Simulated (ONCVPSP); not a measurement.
## nobelium, ONCV: configuration errors across variants

nobelium (No), optimised norm-conserving Vanderbilt (ONCV), made with ONCVPSP 4.0.1 (revPBE, scalar-relativistic). Core [Xe] 4f14 5d10, reference 5f14 6s2 6p6 7s2. Waves: 6s+7s: rc 2.05 bohr, ncon 4, nbas 7, qcut 7.5 1/bohr, 2 projectors; 6p: rc 2.60 bohr, ncon 3, nbas 7, qcut 6 1/bohr, 2 projectors, debl 2 Ha; d scattering state at 0.17 Ha: rc 2.05 bohr, ncon 4, nbas 8, qcut 5.1 1/bohr, 2 projectors, debl 3.4 Ha; 5f: rc 0.85 bohr, ncon 4, nbas 9, qcut 15 1/bohr, local. Local part: the f channel. Core correction: Teter function, fcfact 5.75, rcfact 1.55.

In the d channel the program set the typed energies aside and used 0.050, 3.450 Ha.

All-electron excitation energies from the reference (eV): (1) 5f14 6s2 6p6 7s1 6.770; (2) 5f14 6s2 6p6 7s0 19.565; (3) 5f13 6s2 6p6 7s0 48.205; (4) 5f14 6s2 6p6 7s1 7p1 3.475.

2 further variants failed, have other tests or another functional or relativity, and are left out.

A true bound ghost makes a file unfit for plane-wave use even where its test errors are small: the radial tests pick states by their node count and pass the ghost by.

Errors AE − PS in meV (a dash: test not solved or not reliable):

```tsv
change	(1)	(2)	(3)	(4)	bound ghosts	GHOST(+) flags above zero
base	-5.2	-15	+67	-2.7	s, p	d
core correction Teter function, fcfact 5.75, rcfact 1.18	-5.0	-13	+75	-2.4	s, p	d
f: rc 0.94	-5.2	-15	+62	-2.7	s, p	d
d: rc 2.02	-5.2	-15	+67	-2.7	s, p	d
```

(1) Give the same row for: core correction Teter function, fcfact 3, rcfact 1.25.

Answers

(1) -5.0, -13, +75, -2.4; bound ghosts: s, p; GHOST(+) flags above zero: d.

Cost: 5 timed runs behind this needed 5.9 to 6.1 s of wall time each (median 6 s), on one thread (processor not recorded).
